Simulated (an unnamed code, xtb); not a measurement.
## C4H7NOSe: which of two isomers lies lower

We compare X, `NC(=O)/C=C/C[SeH]`, a singlet, with Y, `O=C1C[Se]CCN1`, a singlet. Both are isolated molecules in the gas phase, relaxed with B3LYP/def2-SVP; each stands in its lowest conformer found.

Question: Estimate which is lower in electronic energy at CCSD(T)/def2-SVP + ΔMP2/def2-TZVPP, and by roughly how much.

Answer: The CCSD(T)/def2-SVP + ΔMP2/def2-TZVPP calculation puts structure Y lower, by 10.3 kcal/mol.

The same difference at several levels:

```
                             level        geometry  E(Y) − E(X) (kcal/mol)  departure from the last row (kcal/mol)  job, with rough time for the two
                          GFN2-xTB        GFN2-xTB                     −24.5                                   −14.2                      optimisation
                         HF/STO-3G        GFN2-xTB                     −46.9                                   −36.5               single point, 0.5 s
                r2SCAN-D4/def2-SVP        GFN2-xTB                     −11.3                                    −1.0               single point, 4.3 s
                    B3LYP/def2-SVP  B3LYP/def2-SVP                      −7.2                                    +3.1                optimisation, 61 s
                       HF/def2-SVP  B3LYP/def2-SVP                      −5.3                                    +5.0           part of the CCSD(T) run
                      MP2/def2-SVP  B3LYP/def2-SVP                     −10.9                                    −0.5           part of the CCSD(T) run
                  CCSD(T)/def2-SVP  B3LYP/def2-SVP                      −8.9                                    +1.4                      single point
CCSD(T)/def2-SVP + ΔMP2/def2-TZVPP  B3LYP/def2-SVP                     −10.3                                                       single point, 2 min
```

As drawn, Y has 1 C–Se, 1 C–N, 2 C–H in place of 1 C=C, 1 N–H, 1 Se–H. Structure X has no ring, Y a 6-membered ring.

None of the levels shown reverses the order. The largest departure from CCSD(T)/def2-SVP + ΔMP2/def2-TZVPP is that of HF/STO-3G, 36.5 kcal/mol. The last row adds to CCSD(T) the change of the MP2 difference between the two basis sets, here −1.4 kcal/mol.

With thermal terms from frequencies at re-optimised GFN2-xTB minima (ideal gas, soft modes damped towards free rotors, one conformer each, 298.15 K, 1 atm): on the last row, ΔE + ΔZPE = −6.1, ΔH = −7.3, ΔG = −4.3 kcal/mol.

The correlated steps freeze 15 core orbitals; the filled d shell of Se is correlated, in a basis made for valence electrons. Codes used: unnamed code, xtb 6.7.1; the last row on 4 threads of Arm Neoverse V2 on a shared host.
